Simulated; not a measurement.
Computed with an electronic-structure code on PBE0-D4/def2-TZVP structures; ΔE is electronic, products minus reactants. CBS: MP2 limit from def2 TZ/QZ plus the TZ coupled-cluster correction, frozen cores. This one scheme is used for every species. Each species was taken in one conformer, which may not be the lowest.

`NC(N)S` + `N[SiH3]` → `NC(S)N[SiH3]` + NH₃  (substitution at a C–N bond)

```tsv
species	CCSD/CBS(def2) energy (Eh)
`NC(N)S`	-548.79852
`N[SiH3]`	-346.79199
`NC(S)N[SiH3]`	-839.09179
NH₃	-56.50119
```

Work out ΔE.

ΔE = (-839.09179) + (-56.50119) − (-548.79852) − (-346.79199) = -0.00247 Eh = -6.5 kJ/mol. CCSD(T)/CBS gives -8.4 kJ/mol.

What do rigid-rotor, harmonic-oscillator terms from PBE0-D4/def2-TZVP frequencies (298.15 K, 1 bar) make of the CCSD(T)/CBS value? (Estimate.)

The calculation gave: ΔZPE = -3.0 kJ/mol, ΔH = -9.2 kJ/mol, ΔS = -16 J/(mol·K), ΔG = -4.5 kJ/mol.

Largest T1 diagnostic among the species: 0.011.

At CCSD(T), def2-SVP lies −3.4 kJ/mol from the extrapolated value and def2-TZVPP +0.0 kJ/mol. Leaving LDA and LC-ωPBE aside and taking each functional with its dispersion term where it has one, the values, not all of them listed here, spread over 6.0 kJ/mol, from BLYP-D4 to B2PLYP. LDA lies −4.4 kJ/mol from PBE without D4.

Wall-clock times of runs on species here (4 to 13 atoms): BLYP-D4/def2-TZVPP single point (4 runs), 0.46 to 3 s each; PBE0-D4/def2-TZVP vibrational analysis (4 runs), 7.5 s to 4.2 min each. They ran on 2 to 4 threads of various AMD EPYC and Arm Neoverse processors. The hosts were shared with other jobs. The program was a development build.
